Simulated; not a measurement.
Coupled-cluster diagnostics for Cu(PH3)(SeMe) (CH₆CuPSe).

Geometry of the singlet (r2SCAN-D4/def2-SVP):

```xyz
10

Cu    0.125    0.741   -0.429
P    -0.183    2.289    1.047
H    -1.409    2.377    1.766
H    -0.124    3.647    0.628
H     0.680    2.414    2.173
Se    0.456   -0.804   -2.023
C     0.153   -2.426   -0.931
H     0.879   -2.494   -0.109
H     0.291   -3.292   -1.594
H    -0.868   -2.450   -0.528
```

Correlated methods freeze 24 core orbitals; core or outer-core shells of Se are correlated, in sets that lack core-valence functions.

(1) Estimate the CCSD(T) correlation energy, the shares of MP2 and (T), T1 and the reference's ⟨S²⟩ for: charge 0, singlet, own geometry in def2-TZVP; and the rough time on 4 threads of Intel Xeon Platinum 8259CL on a shared host.

Results:

(1) 
```csv
state,basis,correlation (eV),MP2 share (%),(T) share (%),T1,⟨S²⟩ (pure),wall time
"charge 0, singlet, own geometry",def2-TZVP,-29.505,98.3,4.0,0.021,0.00 (0.00),60 s
```
Customary marks for T1 are 0.02 (closed shells), 0.045 (open shells) and about 0.05 (3d metals). T1 exceeds 0.02 in 1 of 1 rows and 0.045 in 0; the higher it lies, the less the single-reference result can be trusted.
